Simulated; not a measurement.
## Which is lower?

The two ends of one reaction step of C₂H₉BrSi, closed shell (PBE0-D4/def2-TZVP).

A:

```
13
angstrom
Si -0.2100 -0.0846 -0.8346
H 1.1612 0.4248 -1.1743
C -1.1229 1.2362 0.1198
C -0.0382 -1.6685 0.1403
H -0.8847 -0.3458 -2.1367
H 2.2362 0.8383 0.3012
Br 2.8138 1.0641 1.5901
H -1.2001 2.1590 -0.4594
H -2.1355 0.9049 0.3638
H -0.6066 1.4643 1.0555
H 0.4995 -1.4911 1.0750
H -1.0212 -2.0774 0.3875
H 0.5085 -2.4242 -0.4281
```

B:

```xyz
13
angstrom
Si -0.2851 0.3546 -0.9385
H 2.2005 -0.4480 2.3011
C -0.9542 1.2356 0.5563
C -0.1833 -1.4873 -0.7035
H -1.0836 0.6872 -2.1460
H 2.3125 -0.1113 1.6435
Br 1.7793 1.1269 -1.3446
H -0.9748 2.3150 0.3953
H -1.9741 0.8991 0.7644
H -0.3377 1.0305 1.4342
H 0.4441 -1.7335 0.1558
H -1.1822 -1.8988 -0.5308
H 0.2387 -1.9698 -1.5870
```

Basis: def2-TZVPP; cores frozen in the correlated methods. Filled d shells of the heavier atoms are correlated. The def2 sets are not built for correlating such inner shells, so the correlated values are less sure here. B3LYP uses VWN-RPA correlation.

Q: Which structure is lower at CCSD(T), and by how much? (Judge from chemistry; the value comes from the calculation.)

A: By the calculation: B, by 0.797 eV (electronic energy, against the other). By their contacts, A is a complex of C₂H₈Si (C[SiH2]C) + HBr and B is a complex of C₂H₇BrSi (C[SiH](C)Br) + H₂.

All methods give the same order:

```csv
method,E(B) − E(A) (eV)
SPW92,-0.700
PBE-D4,-0.806
BLYP-D4,-0.793
r2SCAN-D4,-0.861
B97M-V,-0.780
PBE0-D4,-0.825
B3LYP-D4,-0.804
r2SCAN0-D4,-0.866
BHLYP-D4,-0.830
CAM-B3LYP-D4,-0.767
wB97X-V,-0.827
wB97M-V,-0.852
B2PLYP,-0.811
PBE-QIDH,-0.861
RPA on PBE,-0.759
HF,-0.809
MP2,-0.905
CCSD,-0.779
CCSD(T),-0.797
```

The T1 diagnostic stays at or below 0.008.

For scale, one of the runs: CCSD(T)/def2-TZVPP, 278 basis functions, launched by `dft run in.yaml --threads 8 --pin off --events-out ev --progress --plain --max-ram 19148MiB`. The run took 2.6 min on 8 CPU threads of an Arm Neoverse V2 (shared host), with 7.8 GiB of host memory at its peak.
